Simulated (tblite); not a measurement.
Parent: `[CH3:1][CH2:2][Si:3]([NH2:4])([NH2:5])[O:6][SiH3:7]` with C1–C2–Si3–N4 -179°, C2–Si3–N4–H 160° and -65°, C2–Si3–N5–H -49° and 176°, C2–Si3–O6–Si7 -40°, C2H12N2OSi2.

Computed geometry: GFN2-xTB, gas phase. One conformer each, not checked by frequencies here.

```csv
coordinate of the parent,value
C1–C2,1.525 Å
C2–Si3,1.896 Å
Si3–N4,1.725 Å
Si3–N5,1.731 Å
Si3–O6,1.638 Å
O6–Si7,1.613 Å
C1–C2–Si3,113.4°
C2–Si3–N4,109.4°
C2–Si3–N5,108.8°
C2–Si3–O6,110.4°
N4–Si3–N5,113.1°
N4–Si3–O6,104.9°
N5–Si3–O6,110.1°
Si3–O6–Si7,153.9°
```

Task: How does the shared frame change in `[CH3:1][CH2:2][Si:3]([NH2:4])([NH2:5])[O:6][SiH2:7][O:8][SiH3:9]` with C1–C2–Si3–N4 70°, C2–Si3–N4–H 174° and -51°, C2–Si3–N5–H -60° and 76°, C2–Si3–O6–Si7 168°, Si3–O6–Si7–O8 -4°, C2H14N2O2Si3? Atoms pair as C1 = C1, C2 = C2, Si3 = Si3, N4 = N5, N5 = N4, O6 = O6, Si7 = Si7 (parent first).

Result: 
| parent | relative | value in the relative | change |
| --- | --- | --- | --- |
| C1–C2 | C1–C2 | 1.526 Å | +0.001 |
| C2–Si3 | C2–Si3 | 1.904 Å | +0.008 |
| Si3–N4 | Si3–N5 | 1.728 Å | +0.003 |
| Si3–N5 | Si3–N4 | 1.724 Å | -0.007 |
| Si3–O6 | Si3–O6 | 1.639 Å | +0.001 |
| O6–Si7 | O6–Si7 | 1.607 Å | -0.006 |
| C1–C2–Si3 | C1–C2–Si3 | 113.9° | +0.5 |
| C2–Si3–N4 | C2–Si3–N5 | 118.3° | +8.9 |
| C2–Si3–N5 | C2–Si3–N4 | 108.5° | -0.3 |
| C2–Si3–O6 | C2–Si3–O6 | 104.3° | -6.1 |
| N4–Si3–N5 | N5–Si3–N4 | 103.9° | -9.2 |
| N4–Si3–O6 | N5–Si3–O6 | 105.9° | +1.0 |
| N5–Si3–O6 | N4–Si3–O6 | 116.6° | +6.5 |
| Si3–O6–Si7 | Si3–O6–Si7 | 148.9° | -5.0 |

Of the parent's bonds, C2–Si3 and Si3–N5 change most and about equally (-0.007 to +0.008 Å). Bonds of the relative outside the shared frame: Si7–O8 1.620, O8–Si9 1.615 Å. Point group C1 → C1.

Of two timed runs behind this (GFN2-xTB geometry optimisation; inputs of 19 to 23 atoms), the shorter needed 0.81 s of wall time and the longer 4.6 s, on one thread of Arm Neoverse N1. The hosts were shared with other jobs, which can slow a run.
